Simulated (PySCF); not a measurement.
Steps of a relaxation of Pb(CN)2

Pb(CN)2 (singlet). PySCF 2.14.0, RKS PBE0, Pb def2-SVP with ECP60, C def2-SVP, N def2-SVP; non-relativistic Hamiltonian with scalar-relativistic core potentials where named; density fitting; no spin-orbit coupling. Origin of the start: template. Columns: position (Å) and force (eV/Å). Energies are counted from the last step; some of the 14 steps are shown. Forces carry noise of the integration grid, about 0.01 to 0.03 eV/Å.

Run from Python with OMP_NUM_THREADS=2. Where DIIS fails, smearing, a level shift and second-order steps follow.
It took 23 s on 2 threads of Arm Neoverse V1 (shared host), from the converged density of the start.

```xyz
5
step 0  E = 0.806 eV
Pb    0.0000    0.0000   -0.2494     0.00    0.00   -0.99
C     2.2112    0.0000    0.7402    -0.36    0.00    0.86
N     3.2791    0.0000    1.2181    -0.37    0.00   -0.36
C    -2.2112    0.0000    0.7402     0.36    0.00    0.86
N    -3.2791    0.0000    1.2181     0.37    0.00   -0.36
```

```xyz
5
step 4  E = 0.063 eV
Pb    0.0000    0.0000   -0.6050     0.00    0.00   -0.15
C     1.7102    0.0000    0.8845     0.64    0.00    0.11
N     2.8203    0.0000    1.2515    -0.56    0.00   -0.03
C    -1.7102    0.0000    0.8845    -0.64    0.00    0.11
N    -2.8203    0.0000    1.2515     0.56    0.00   -0.03
```

```xyz
5
step 9  E = 0.005 eV
Pb    0.0000    0.0000   -0.7897     0.00    0.00   -0.02
C     1.6450    0.0000    0.7868     0.51    0.00    0.30
N     2.6132    0.0000    1.4415    -0.49    0.00   -0.29
C    -1.6450    0.0000    0.7868    -0.51    0.00    0.30
N    -2.6132    0.0000    1.4415     0.49    0.00   -0.29
```

Question: Where does the relaxation end?

Answer: It converges at step 13 in C2v:
```xyz
5
step 13  E = 0
Pb    0.0000    0.0000   -0.8202
C     1.6364    0.0000    0.7693
N     2.5625    0.0000    1.4743
C    -1.6364    0.0000    0.7693
N    -2.5625    0.0000    1.4743
```

Question: How did the contacts change?

Answer: 
| contact | start (Å) | end (Å) |
| --- | --- | --- |
| Pb1–C2 (CN) | 2.423 | 2.281 |
| Pb1–C4 (CN) | 2.423 | 2.281 |
